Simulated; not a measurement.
All-electron atom: the arsenic ion As8+ in [Ar] 3d7 (the NIST ground configuration).

All-electron calculation, scalar-relativistic Kohn-Sham, LDA (Slater exchange, Perdew-Wang correlation), spin-polarised, spherical densities, finite nucleus; open shells are filled with parallel spins first; Fermi nuclear charge, rms radius 4.0968 fm. Program: a radial shooting solver on a logarithmic mesh with Libxc functionals.

Energy parts (eV):
| part | energy |
|---|---|
| total | -60811.042 |
| kinetic | 61978.960 |
| electron-nucleus | -142387.685 |
| Hartree | 21642.779 |
| exchange-correlation | -2045.096 |

Orbitals (lengths in bohr, moments of r in powers of bohr):
orbital  occ.  eigenvalue (eV)  <1/r>
1s up       1        -11874.16  33.42
1s down     1        -11874.10  33.42
2s up       1        -1662.499  7.356
2s down     1        -1659.156  7.364
2p up       3        -1480.845  7.214
2p down     3        -1478.274  7.222
3s up       1        -354.1486  2.469
3s down     1        -349.2537  2.458
3p up       3        -297.2030  2.341
3p down     3        -292.3575  2.329
3d up       5        -203.5092  2.113
3d down     2        -198.4279  2.098

The highest occupied level is 3d down at -198.43 eV. Summed over all electrons, <r^2> = 6.458 bohr^2, which gives a Langevin (diamagnetic) susceptibility term of -5.12 x 10^-6 cm^3/mol. The spin density at the nucleus is -1.585 e/bohr^3 (1s -0.250, 2s -3.976, 3s 2.641). The density falls to 0.001 e/bohr^3 at r = 1.84 bohr.

The run behind this took 0.12 s on one thread (processor not recorded).
